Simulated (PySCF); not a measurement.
Isomers of C6H10OS, from PBE0-D3(BJ)/def2-SVP geometry optimisation, gas phase in PySCF. One conformer each, no zero-point energy, no frequencies.

Task: Which isomer lies lower at this level?
A. `[CH3:1][S:2]/[C:3]([CH3:4])=[CH:5]/[C:6]([CH3:7])=[O:8]` with C1–S2–C3–C4 180°, C3–C5–C6–C7 -179°: A = 3008, B = 994.5, C = 758.1 MHz, dipole 3.50 D
B. `[CH3:1][C:2]1=[CH:3][CH2:4][CH2:5][CH2:6][S@:7]1=[O:8]` with C2–C3–C4–C5 7°, C3–C4–C5–C6 -42°, C4–C5–C6–S7 70°, C5–C6–S7–O8 -166°: A = 2496, B = 1752, C = 1115 MHz, dipole 4.31 D

Result: A. That is `C(C)(/C=C(\C)SC)=O`, 29.6 kcal/mol below the other.

```csv
SMILES,mapped SMILES,E (Eh),relative (kcal/mol),relative (kJ/mol),dipole (D)
CS/C(C)=C/C(C)=O,[CH3:1][S:2]/[C:3]([CH3:4])=[CH:5]/[C:6]([CH3:7])=[O:8],-707.22347,0.0,0.0,3.50
CC1=CCCC[S@]1=O,[CH3:1][C:2]1=[CH:3][CH2:4][CH2:5][CH2:6][S@:7]1=[O:8],-707.17632,29.6,123.8,4.31
```

As drawn, the lower has a C=O bond, which the higher lacks; the higher has an S=O bond, which the lower lacks.

Of two timed runs behind this (PBE0-D3(BJ)/def2-SVP geometry optimisation; inputs of 18 atoms), the shorter took 75 s of wall time and the longer 80 s, on one thread of AMD EPYC 9R14 (where recorded). Some hosts were shared with other jobs.
